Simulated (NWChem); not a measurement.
```tsv
	SMILES	formula	geometry optimised at
A	[O]=[Mg]	MgO	PBE-D3(BJ)/def2-SVP
B	[SeH2]	H2Se	PBE0-D3(BJ)/def2-TZVP
C	II	I2	PBE-D3(BJ)/def2-SVP
D	O=[SiH2]	SiH2O	PBE-D3(BJ)/def2-SVP
```

Problem. Rank by vertical ionisation energy (ΔSCF), lowest first, as NWChem gives it at B3LYP/def2-TZVP; def2 core potentials past Kr.

Solution. A (7.81 eV), C (9.49 eV), B (9.86 eV), D (10.65 eV)
